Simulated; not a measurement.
Consider the ligand exchange at a Ge–N bond: `B[N]([GeH3])C=C` + NH₃ → `[NH2][GeH3]` + `BNC=C`.

Isolated molecules relaxed with PBE0-D4/def2-TZVP; ΔE leaves out vibrations. CBS: MP2 limit from def2 TZ/QZ plus the TZ coupled-cluster correction, frozen cores. This one scheme is used for every species. Functionals use def2-TZVPP. B3LYP here is the variant with VWN-RPA as its local correlation; programs differ in this. For Ge outer-core shells are correlated without core-valence functions, which leaves a few kJ/mol of doubt a bond. Scalar relativity is left out up to krypton. One conformer a species, not always the lowest.

| level | ΔE (kcal/mol) | difference from CCSD(T)/CBS |
| --- | --- | --- |
| r2SCAN-D4 | -0.6 | -2.2 |
| B3LYP-D4 | -0.2 | -1.8 |
| ωB97X-V | -0.4 | -2.0 |
| r2SCAN | -1.0 | -2.6 |
| PBE0 | -1.9 | -3.5 |
| B3LYP | -2.9 | -4.5 |
| HF/def2-TZVPP | -3.6 | -5.2 |
| HF/def2-QZVPP | -3.6 | -5.2 |
| HF/CBS(def2) | -3.6 | -5.2 |
| MP2/CBS(def2) | 2.3 | 0.7 |
| CCSD(T)/CBS | 1.6 | 0 |

Largest T1 diagnostic among the species: 0.013.

In def2-TZVPP, CCSD(T) changes the Hartree–Fock value by +5.0 kcal/mol (the triples alone add +0.8 kcal/mol) and MP2 changes it by +5.7 kcal/mol. The D4 term adds +2.7 kcal/mol with B3LYP and +1.5 kcal/mol with PBE0; it sums over pairs of atoms, weighted by their polarisabilities, and B3LYP, whose exchange is more repulsive, gets the larger term.

CCSD(T)/CBS has its own doubt, a few kJ/mol and more with outer-core shells, so smaller differences from it don't rank the levels.

Wall times of runs on species here (4 to 13 atoms): PBE0-D4/def2-TZVPP single point (4 runs), 0.46 to 9 s each on 2 to 4 threads, plus one NVIDIA H100 GPU for one of the runs; PBE0-D4/def2-TZVP vibrational analysis (3 runs), 7.5 to 56 s each on 2 to 4 threads. They ran on AMD EPYC 7R13 or AMD EPYC 7R43 (where recorded). Some hosts and some GPUs were shared, and the program was a development build.
